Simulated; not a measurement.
Species: the uranium ion U4+. Configuration: [Hg] 5f2 6p5 7s1 (not the ground configuration).

Method: scalar-relativistic Kohn-Sham, PBEsol, spin-unpolarised, spherical densities, finite nucleus; Fermi nuclear charge, rms radius 5.8571 fm; computed with a radial shooting solver on a logarithmic mesh with Libxc functionals.

Energy parts (hartree):
total: -27950.9722
kinetic: 32821.9218
electron-nucleus: -70577.0175
Hartree: 10267.4534
exchange-correlation: -463.3298

Orbitals (lengths in bohr, moments of r in powers of bohr):
| orbital | occ. | eigenvalue (hartree) | <1/r> | <r> |
|---|---|---|---|---|
| 1s | 2 | -4260.211 | 122.5 | 0.01366 |
| 2s | 2 | -797.9959 | 28.88 | 0.05735 |
| 2p | 6 | -663.8723 | 24.15 | 0.05341 |
| 3s | 2 | -202.7043 | 10.65 | 0.1479 |
| 3p | 6 | -165.4466 | 9.318 | 0.1521 |
| 3d | 10 | -132.9756 | 8.646 | 0.1384 |
| 4s | 2 | -52.83876 | 4.649 | 0.3204 |
| 4p | 6 | -40.65810 | 4.092 | 0.3450 |
| 4d | 10 | -28.35684 | 3.697 | 0.3581 |
| 4f | 14 | -15.31579 | 3.353 | 0.3545 |
| 5s | 2 | -12.98295 | 2.098 | 0.6668 |
| 5p | 6 | -9.20696 | 1.812 | 0.7501 |
| 5d | 10 | -5.21676 | 1.505 | 0.8786 |
| 5f | 2 | -1.61636 | 1.003 | 1.297 |
| 6s | 2 | -3.24072 | 0.9219 | 1.432 |
| 6p | 5 | -2.26540 | 0.7591 | 1.705 |
| 6d | 0 | -1.29476 | 0.5582 | 2.280 |
| 7s | 1 | -1.18426 | 0.4314 | 2.980 |
| 7p | 0 | -0.91125 | 0.3603 | 3.556 |

The highest occupied level is 7s at -32.225 eV. The configuration is held as typed, so some empty levels lie below it. Summed over all electrons, <r^2> = 53.15 bohr^2, which gives a Langevin (diamagnetic) susceptibility term of -42.1 x 10^-6 cm^3/mol.

Run time: the run behind this needed 0.18 s (wall time) on one thread (processor not recorded).
